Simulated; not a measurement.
**M6O4(OH)4(carboxylate)12 resist clusters: computed trends**

6 gas-phase species were relaxed and their properties computed with PBE-D3(BJ)/def2-SVP. The same level gave the geometry.

Orbital energies are measured against the vacuum level. The ionisation energy is E(N − 1) − E(N) at the parent's geometry. The electron affinity is E(N) − E(N + 1) at the parent's geometry. In the def2 sets, heavy atoms carry core potentials.

A: Zr6O4(OH)4(CH3CO2)12 (102 atoms, charge 0, multiplicity 1)
B: Zr6O4(OH)4(CH2=CHCO2)12 (114 atoms, charge 0, multiplicity 1)
C: Zr6O4(OH)4(CF3CO2)12 (102 atoms, charge 0, multiplicity 1)
D: Hf6O4(OH)4(CH3CO2)12 (102 atoms, charge 0, multiplicity 1)
E: Hf6O4(OH)4(CH2=CHCO2)12 (114 atoms, charge 0, multiplicity 1)
F: Hf6O4(OH)4(CF3CO2)12 (102 atoms, charge 0, multiplicity 1)

```json
[
 {"species": "A", "HOMO (eV)": "-5.92", "LUMO (eV)": "-1.86", "HOMO–LUMO gap (eV)": "4.06", "vertical ionisation energy (Delta-SCF) (eV)": "7.36", "vertical electron affinity (Delta-SCF) (eV)": "–"},
 {"species": "B", "HOMO (eV)": "-5.96", "LUMO (eV)": "-2.63", "HOMO–LUMO gap (eV)": "3.33", "vertical ionisation energy (Delta-SCF) (eV)": "7.32", "vertical electron affinity (Delta-SCF) (eV)": "1.50"},
 {"species": "C", "HOMO (eV)": "-7.86", "LUMO (eV)": "-4.02", "HOMO–LUMO gap (eV)": "3.84", "vertical ionisation energy (Delta-SCF) (eV)": "9.26", "vertical electron affinity (Delta-SCF) (eV)": "2.67"},
 {"species": "D", "HOMO (eV)": "-5.90", "LUMO (eV)": "-1.73", "HOMO–LUMO gap (eV)": "4.18", "vertical ionisation energy (Delta-SCF) (eV)": "7.36", "vertical electron affinity (Delta-SCF) (eV)": "–"},
 {"species": "E", "HOMO (eV)": "-5.94", "LUMO (eV)": "-2.59", "HOMO–LUMO gap (eV)": "3.35", "vertical ionisation energy (Delta-SCF) (eV)": "7.31", "vertical electron affinity (Delta-SCF) (eV)": "1.47"},
 {"species": "F", "HOMO (eV)": "-7.85", "LUMO (eV)": "-3.90", "HOMO–LUMO gap (eV)": "3.95", "vertical ionisation energy (Delta-SCF) (eV)": "9.26", "vertical electron affinity (Delta-SCF) (eV)": "2.56"}
]
```

The HOMO runs from -7.86 eV (C) to -5.90 eV (D), a spread of 1.96 eV. The LUMO runs from -4.02 eV (C) to -1.73 eV (D), a spread of 2.29 eV. The HOMO–LUMO gap runs from 3.33 eV (B) to 4.18 eV (D), a spread of 0.85 eV. The vertical ionisation energy (Delta-SCF) runs from 7.31 eV (E) to 9.26 eV (C), a spread of 1.95 eV. Among B, C, E and F, the vertical electron affinity (Delta-SCF) runs from 1.47 eV (E) to 2.67 eV (C), a spread of 1.20 eV. The acetates A and D have smaller affinities, which are not listed: in their anions the extra electron's orbital lies above the vacuum level (+0.78 and +0.88 eV) in this basis, which has no diffuse functions. The vertical ionisation energy (Delta-SCF) plus ε(HOMO) averages 1.41 eV, a measure of how far orbital energies of this functional are from removal energies. The fundamental gap (ionisation energy minus electron affinity) exceeds the orbital gap by 2.62 eV on average over B, C, E and F.

Limits: lone species in the gas phase, one start for each with no search for lower structures at the DFT level, an assumed multiplicity for some, no frequency check at the DFT level, no zero-point, thermal or spin–orbit terms unless named. A film or a solvent narrows the gap between ionisation and affinity. Members left out of the table because their bonds changed, their electronic state was unstable or doubtful, or their runs didn't finish: 2.

Codes: unnamed code.
